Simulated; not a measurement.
Relaxed structures of C₂H₄OSi, closed shell (PBE0-D4/def2-TZVP; forces vanish, vibrations not checked; lower isomers may exist, and structures with a doubtful reference or unclear bonds are left out; Å). Basis: def2-TZVPP; cores frozen in the correlated methods.

(1) Rank them by CCSD(T) energy, lowest first, and give each one's height above the lowest. Links in brackets join atoms within 1.22 times the sum of their covalent radii (1.1 for two metals). (An estimate is asked for; the value comes from the calculation.)
A.
C₂H₄OSi (C=[Si]1CO1)
```
8
angstrom
C -0.2097 1.8920 -0.1920
C 0.0793 -1.5339 -0.0229
O 0.6455 -0.8117 1.1746
Si 0.0338 0.2533 0.0961
H -0.6934 2.2098 -1.1059
H 0.1036 2.6509 0.5124
H 0.8446 -2.0599 -0.5877
H -0.7739 -2.1558 0.2355
```
B.
C₂H₄OSi (C=C1O[SiH2]1)
```
8
angstrom
C -0.1684 1.6206 -0.1422
C 0.0041 0.3278 0.0462
O 0.5904 -0.3592 1.1191
Si 0.0545 -1.4441 -0.0610
H -0.6481 1.9741 -1.0442
H 0.1636 2.3439 0.5946
H 1.0998 -2.1665 -0.8145
H -1.0959 -2.2966 0.3021
```
C.
C₂H₄OSi (C#CO[SiH3])
```
8
angstrom
C -0.3084 1.6100 -0.3157
C 0.1050 0.5847 0.1482
O 0.5601 -0.5081 0.6644
Si 0.2567 -2.0145 -0.0192
H -0.6704 2.5233 -0.7196
H 0.9505 -2.9627 0.8757
H 0.8120 -2.0451 -1.3918
H -1.2053 -2.2500 -0.0448
```

The T1 diagnostic stays at or below 0.016.

Results:

(1) The calculation gives: B (0.000 eV), C (0.208 eV), A (0.781 eV). Heights count from the lowest.

For scale, one of the runs: CCSD(T)/def2-TZVPP, 191 basis functions, launched by `dft run in.yaml --threads 2 --pin off --events-out ev --progress --plain --max-ram 4352MiB`. Time: 39 s of wall clock on 2 CPU threads of an Intel Xeon Platinum 8259CL; the host was shared. Peak host memory: 2.1 GiB.
